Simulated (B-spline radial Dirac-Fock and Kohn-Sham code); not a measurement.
## Energy-loss ionisation edge O2 of Ra

System: the free radium atom in the configuration 1s2 2s2 2p6 3s2 3p6 3d10 4s2 4p6 4d10 4f14 5s2 5p6 5d10 6s2 6p6 7s2. The computed values come from a B-spline atomic structure program: the first Born approximation with generalised oscillator strengths from a Dirac-Hartree-Slater potential (longitudinal and transverse terms; continuum final states only, so no white lines or fine structure). The edge is taken at 200.0 eV (tabulated value).

Edge shape dσ/dE in barn per eV:

```tsv
E − edge (eV)	80 kV, 50 mrad	200 kV, 50 mrad	300 kV, 5 mrad
1	385	222	43.8
3	196	113	30.4
6	164	94.4	26.4
10	151	87.0	23.8
15	137	79.5	21.1
20	124	72.0	18.7
30	102	60.3	14.8
40	87.4	52.1	11.9
50	75.9	45.9	9.72
65	62.9	39.0	7.33
80	53.1	33.9	5.66
100	42.4	28.3	4.14
125	31.6	22.6	2.95
150	23.5	17.9	2.20
200	13.2	11.6	1.38
250	7.96	8.01	0.960
300	5.21	5.84	0.716
```

For the first setting the maximum lies 1 eV above the edge. The intensity 300 eV above the edge is 1.4 % of the maximum.
